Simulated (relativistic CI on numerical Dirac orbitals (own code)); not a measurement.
Level scheme of K⁸⁺

Computed by Dirac-Coulomb-Breit CI, KLI orbitals optimised for each configuration, model QED, valence Slater integrals scaled by 0.9, P86 correlation estimate, and configurations built on the next ion tied to the tabulated ionisation energy (semi-empirical) (own radial code, finite nucleus).

CI space (outside the closed core [Ne]): 3s, 3p, 3d, 4s, 4p, 4d, 4f, 5s, 5p, 5d, 5f, 5g. Levels of other configurations are missing.

The lowest level is 3s 2S_1/2, with 100 % of that term; Hund's rules for 3s give 2S with J = 1/2, in agreement.

| No. | Configuration | Term | J | E (cm⁻¹) | % | Landé g | jj configuration (%) |
| --- | --- | --- | --- | --- | --- | --- | --- |
| 1 | 3s | 2S | 1/2 | 0 | 100 | 2.002 | 3s (100) |
| 2 | 3p | 2P° | 1/2 | 162069 | 100 | 0.665 | 3p1/2 (100) |
| 3 | 3p | 2P° | 3/2 | 165788 | 100 | 1.334 | 3p3/2 (100) |
| 4 | 3d | 2D | 3/2 | 379714 | 100 | 0.799 | 3d3/2 (100) |
| 5 | 3d | 2D | 5/2 | 379928 | 100 | 1.200 | 3d5/2 (100) |
| 6 | 4s | 2S | 1/2 | 699881 | 100 | 2.002 | 4s (100) |
| 7 | 4p | 2P° | 1/2 | 759527 | 100 | 0.666 | 4p1/2 (100) |
| 8 | 4p | 2P° | 3/2 | 760913 | 100 | 1.334 | 4p3/2 (100) |
| 9 | 4d | 2D | 3/2 | 837373 | 100 | 0.799 | 4d3/2 (100) |
| 10 | 4d | 2D | 5/2 | 837476 | 100 | 1.200 | 4d5/2 (100) |
| 11 | 4f | 2F° | 5/2 | 861634 | 100 | 0.857 | 4f5/2 (100) |
| 12 | 4f | 2F° | 7/2 | 861681 | 100 | 1.143 | 4f7/2 (100) |
| 13 | 5s | 2S | 1/2 | 983221 | 100 | 2.002 | 5s (100) |
| 14 | 5p | 2P° | 1/2 | 1011914 | 100 | 0.666 | 5p1/2 (100) |
| 15 | 5p | 2P° | 3/2 | 1012584 | 100 | 1.334 | 5p3/2 (100) |
| 16 | 5d | 2D | 3/2 | 1049074 | 100 | 0.799 | 5d3/2 (100) |
| 17 | 5d | 2D | 5/2 | 1049133 | 100 | 1.200 | 5d5/2 (100) |
| 18 | 5f | 2F° | 5/2 | 1061863 | 100 | 0.857 | 5f5/2 (100) |
| 19 | 5f | 2F° | 7/2 | 1061887 | 100 | 1.143 | 5f7/2 (100) |
| 20 | 5g | 2G | 7/2 | 1062481 | 100 | 0.889 | 5g7/2 (100) |
| 21 | 5g | 2G | 9/2 | 1062496 | 100 | 1.111 | 5g9/2 (100) |

Energies count from the lowest computed level; ° marks odd parity. Filled j subshells are mostly left out of the jj labels.

The mean weight of the leading LS term, summed over parents, in these 21 levels is 100 %, and that of the leading jj configuration (from the same eigenvectors) 100 %.

Configurations that consist of the next ion and one excited electron were tied to the tabulated ionisation energy; Rydberg ones are usually within 1,000 to 3,000 cm⁻¹ and the lowest ones within about 6,000 (9,000 in d shells), while levels on excited terms of the next ion carry the error of that term, and the other configurations can be misplaced by 10,000 cm⁻¹ or more. Rates follow the energies as ν³ (E1, M1) or ν⁵ (E2), so rates, branching and lifetimes can be off by large factors.

The calculation behind this took 0.73 s of wall time on one thread (processor not recorded).
